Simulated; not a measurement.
Isolated molecules relaxed with PBE0-D4/def2-TZVP; ΔE leaves out vibrations. CCSD(T)/CBS is the MP2 limit (def2-TZVPP, def2-QZVPP) plus CCSD(T) − MP2 in def2-TZVPP, frozen cores. This one scheme is used for every species. Functionals use def2-TZVPP. For Ga outer-core shells are correlated without core-valence functions, which leaves a few kJ/mol of doubt a bond. Scalar relativity is left out up to krypton. One conformer a species, not always the lowest. Close contacts that the SMILES don't draw, and that count in the energies: S···Ga 2.77 Å in `[F][GaH][CH2]S`.

Reaction (substitution at a C–Ga bond): `[F][GaH][CH2]S` + H–F → `FCS` + `[F][GaH2]`

```csv
level,ΔE (kJ/mol),difference from CCSD(T)/CBS
LDA (SPW92),72.2,-16.0
revPBE-D4,72.4,-15.8
r2SCAN-D4,71.0,-17.2
B97M-V,58.1,-30.1
PBE0-D4,74.7,-13.5
r2SCANh-D4,72.5,-15.7
ωB97X-V,62.4,-25.8
r2SCAN,69.7,-18.5
r2SCANh,71.0,-17.2
CAM-B3LYP,54.1,-34.1
LC-ωPBE,65.9,-22.3
HF/def2-SVP,39.0,-49.2
MP2/def2-TZVPP,93.9,5.7
HF/CBS(def2),43.2,-45.0
MP2/CBS(def2),100.8,12.6
CCSD/CBS(def2),84.2,-4.0
CCSD(T)/CBS,88.2,0
```

Largest T1 diagnostic among the species: 0.014.

From r2SCAN to r2SCAN0 (25 % exact exchange), in def2-TZVPP and without D4, ΔE moves by +3.0 kJ/mol. In def2-TZVPP, CCSD(T) changes the Hartree–Fock value by +36.5 kJ/mol (the triples alone add +4.1 kJ/mol) and MP2 changes it by +49.1 kJ/mol. The D4 term adds +9.7 kJ/mol with B3LYP and +5.2 kJ/mol with PBE0; it sums over pairs of atoms, weighted by their polarisabilities, and B3LYP, whose exchange is more repulsive, gets the larger term.

B3LYP here is the variant with VWN-RPA as its local correlation; programs differ in this.

CCSD(T)/CBS has its own doubt, a few kJ/mol and more with outer-core shells, so smaller differences from it don't rank the levels.

Wall times of runs on species here (2 to 8 atoms): revPBE-D4/def2-TZVPP single point (4 runs), 0.15 to 1.8 s each; LC-wPBE/def2-TZVPP single point (3 runs), 1.4 to 2.2 s each; B97M-V/def2-TZVPP single point (4 runs), 0.45 to 8.5 s each; PBE0-D4/def2-TZVP vibrational analysis (4 runs), 1.2 to 93 s each. They ran on 2 to 4 threads of Arm Neoverse V1 (where recorded). Some hosts were shared, so the times are rough. The program was a development build.
